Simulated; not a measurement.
Mo3+, configuration [Kr] 4d2 4f1 (not the ground configuration). All-electron calculation, scalar-relativistic Kohn-Sham, SCAN, spin-polarised, spherical densities, finite nucleus; open shells are filled with parallel spins first (spin-orbit coupling, left out, can overturn this in heavy ions); meta-GGA in the generalised Kohn-Sham scheme; Fermi nuclear charge, rms radius 4.4091 fm. Program: a radial shooting solver on a logarithmic mesh with Libxc functionals.

Normalised radial functions P(r) = r R(r), r in bohr:

```
   r/bohr * 4s up, o 4d up (the largest magnitude, 1.11, reaches the edge; | marks zero, & curves that meet)
 0.002148                             o *
 0.002888                             o *
 0.003883                             o  *
 0.005179                             o  *
 0.006963                             o   *
 0.009362                             o    *
  0.01249                             o    *
  0.01679                             o     *
  0.02257                             o    *
   0.0301                             o   *
  0.04047                             |&
  0.05441                          *  |o
  0.07258                      *      | o
  0.09758                    *        |   o
   0.1312                     *       |     o
    0.175                            *|       o
   0.2352                             |        *o
   0.3163                             |         o    *
   0.4218                             |     o  *
   0.5672                       *   o |
   0.7625       *         o           |
    1.017  *       o                  |
    1.367        o*                   |
    1.838            o       *        |
    2.452                   o      *  |
    3.297                         o   *
    4.432                            o*
    5.911                             &
    7.948                             &
    10.69                             &
```

4s up: eigenvalue -105.85 eV, 3 radial nodes at r = 0.0445, 0.179, 0.513 bohr, <r> = 1.09 bohr, 90 % of the charge inside 1.58 bohr. 4d up: eigenvalue -39.069 eV, 1 radial node at r = 0.525 bohr, <r> = 1.54 bohr, 90 % of the charge inside 2.35 bohr.

Run time: the run behind this took 0.19 s of wall time on one thread (processor not recorded).
